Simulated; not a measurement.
Program: an electronic-structure code.

The input (input.yaml):

```yaml
crystal:
  periodic: [false, false, false]
  atoms:
    - { symbol: H, position_ang: [0.731927, -0.070512, 0.050664] }
    - { symbol: H, position_ang: [1.487016, -0.145832, 0.104989] }
    - { symbol: H, position_ang: [-2.218943, 0.216346, -0.155653] }
magnetization:
  spin_polarized: true
  initial_magnetization: 1
basis:
  gaussian: { orbitals: def2-SVP }
hamiltonian:
  xc: pbe0
  dispersion: d4
neb:
  order_check: false
  images: 9
  f_tol: 0.03
  max_iterations: 8
  optimiser: lbfgs
  climbing: true
  final_atoms:
    - { symbol: H, position_ang: [-0.7315769, 0.07277598, -0.05247416] }
    - { symbol: H, position_ang: [2.21866456, -0.21814618, 0.15709425] }
    - { symbol: H, position_ang: [-1.48708766, 0.14537221, -0.10462009] }
  initial_path:
    images:
      - { positions_ang: [[0.731927, -0.070512, 0.050664], [1.487016, -0.145832, 0.104989], [-2.218943, 0.216346, -0.155653]] }
      - { positions_ang: [[0.58555249, -0.0563086, 0.04045054], [1.38470099, -0.13581231, 0.09777669], [-1.97025348, 0.19212291, -0.13822722]] }
      - { positions_ang: [[0.43917798, -0.04210519, 0.03023708], [1.28238598, -0.12579263, 0.09056437], [-1.72156396, 0.16789982, -0.12080145]] }
      - { positions_ang: [[0.29280347, -0.02790179, 0.02002361], [1.18007096, -0.11577294, 0.08335206], [-1.47287443, 0.14367673, -0.10337567]] }
      - { positions_ang: [[0.14642896, -0.01369838, 0.00981015], [1.07775595, -0.10575326, 0.07613974], [-1.22418491, 0.11945364, -0.08594989]] }
      - { positions_ang: [[5.445e-05, 0.00050502, -0.00040331], [0.97544094, -0.09573357, 0.06892743], [-0.97549539, 0.09523055, -0.06852412]] }
      - { positions_ang: [[-0.14627182, 0.01495921, -0.01081748], [1.22408566, -0.12021609, 0.0865608], [-1.07781384, 0.10525888, -0.07574331]] }
      - { positions_ang: [[-0.29259809, 0.0294134, -0.02123165], [1.47273039, -0.14469862, 0.10419416], [-1.1801323, 0.11528721, -0.08296251]] }
      - { positions_ang: [[-0.43892436, 0.04386759, -0.03164582], [1.72137511, -0.16918114, 0.12182752], [-1.28245075, 0.12531554, -0.0901817]] }
      - { positions_ang: [[-0.58525063, 0.05832179, -0.04205999], [1.97001984, -0.19366366, 0.13946089], [-1.38476921, 0.13534388, -0.09740089]] }
      - { positions_ang: [[-0.7315769, 0.07277598, -0.05247416], [2.21866456, -0.21814618, 0.15709425], [-1.48708766, 0.14537221, -0.10462009]] }
  n_images: 5
```

Run as:

```bash
$ dft run input.yaml --threads 1 --pin off --max-ram 2048MiB --backend cpu --events-out ev --progress --plain --runs-dir out
```

**Question.** What happens when this is run?

**Answer.** The program refused the input.

```
Error: YAML parse error: error: line 39 column 3: unknown field `n_images`, expected one of images, spring, climbing, order_check, relax_end_points, f_tol, exx_force_gate, max_iterations, max_displacement, density_extrapolation, optimiser, initial_path, freeze_fraction, magnetization_jump, magnetization_bend, levels_near_fermi, parallel_images, constraints, final_atoms
  --> <input>:39:3
   |
37 |       - { positions_ang: [[-0.58525063, 0.05832179, -0.04205999], […
38 |       - { positions_ang: [[-0.7315769, 0.07277598, -0.05247416], [2…
39 |   n_images: 5
   |   ^ unknown field `n_images`, expected one of images, spring, climbing, order_check, relax_end_points, f_tol, exx_force_gate, max_iterations, max_displacement, density_extrapolation, optimiser, initial_path, freeze_fraction, magnetization_jump, magnetization_bend, levels_near_fermi, parallel_images, constraints, final_atoms
```

The PBE0-D4/def2-SVP path search behind this (3 atoms in its input) lasted 0.06 s of wall time on one thread of AMD EPYC (Zen 3). The host was shared, and the program was a development build.
